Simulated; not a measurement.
All-electron atom: Rh12+ in [Ar] 3d10 4s2 4p3. All-electron calculation, scalar-relativistic Kohn-Sham, PBEsol, spin-polarised, spherical densities, point nucleus; open shells are filled with parallel spins first (spin-orbit coupling, left out, can overturn this in heavy ions). Program: a radial shooting solver on a logarithmic mesh with Libxc functionals.

Local quantities along the radius. ELF = 1/(1 + alpha^2) is the electron localisation function; alpha = (tau - tau_W)/tau_unif compares the Pauli kinetic energy density with that of the uniform gas (summed over spins); r v_xc is r times the local exchange-correlation potential of spin up (hartree bohr); -r V(r) is the screened charge that the Kohn-Sham potential of spin up presents (atomic units); 4 pi r^2 rho is in e/bohr. tau is taken from the large components.

r (bohr)	ELF	alpha	r v_xc	-r V(r)	4 pi r^2 rho
0.001267	1.000	0.02202	-0.07985	44.77	1.625
0.001624	1.000	0.02212	-0.09204	44.69	2.513
0.002081	0.999	0.02268	-0.1080	44.60	3.852
0.002688	0.999	0.02386	-0.1289	44.47	5.915
0.003444	0.999	0.02579	-0.1541	44.31	8.826
0.004413	0.999	0.02882	-0.1847	44.11	12.92
0.005656	0.999	0.03352	-0.2210	43.85	18.46
0.007306	0.998	0.04125	-0.2646	43.51	25.81
0.009362	0.997	0.05363	-0.3120	43.09	34.29
0.012	0.994	0.07515	-0.3626	42.57	43.31
0.0155	0.986	0.1171	-0.4151	41.90	51.58
0.01986	0.961	0.2002	-0.4612	41.10	56.54
0.02545	0.874	0.3796	-0.4972	40.13	56.93
0.03287	0.627	0.7705	-0.5211	38.93	53.11
0.04212	0.364	1.321	-0.5387	37.54	49.20
0.05398	0.324	1.445	-0.5848	35.93	50.66
0.06917	0.513	0.9739	-0.6918	34.11	59.63
0.08936	0.729	0.6103	-0.8111	31.98	70.07
0.1145	0.755	0.5700	-0.8784	29.67	69.88
0.1467	0.540	0.9236	-0.8763	27.18	57.35
0.1895	0.292	1.555	-0.8627	24.48	46.36
0.2429	0.457	1.090	-1.005	21.91	49.90
0.3113	0.733	0.6035	-1.160	19.43	55.84
0.4021	0.762	0.5586	-1.173	17.21	45.15
0.5152	0.487	1.025	-1.020	15.51	24.69
0.6603	0.227	1.845	-0.9024	14.32	12.51
0.8461	0.596	0.8236	-1.031	13.69	9.121
1.093	0.856	0.4105	-0.9754	13.17	5.399
1.401	0.719	0.6252	-0.6435	12.68	1.630
1.795	0.183	2.113	-0.4703	12.47	0.2077
2.318	0.004	16.06	-0.2390	12.24	0.008182

On this mesh the ELF has minima near r = 0.048, 0.19, 0.66 bohr, which separate the shells, and maxima near 0.10 (0.77), 0.35 (0.78), 1.1 (0.86).

Self-consistent cycle (total energy in hartree, residual of the potential): 1: -4700.383004, 3e+01; 2: -4721.794799, 2e+01; 3: -4734.295861, 8e-01; 4: -4734.400465, 6e-01; 5: -4734.403131, 2e-02; 6: -4734.403412, 8e-04; 7: -4734.403424, 6e-04; 8: -4734.403420, 1e-04; 9: -4734.403420, 5e-05; 10: -4734.403421, 2e-05; 11: -4734.403421, 9e-06; 12: -4734.403421, 1e-07; 13: -4734.403421, 1e-08; 14: -4734.403421, 4e-10.

Timing: the run behind this took 0.2 s on one thread (processor not recorded).
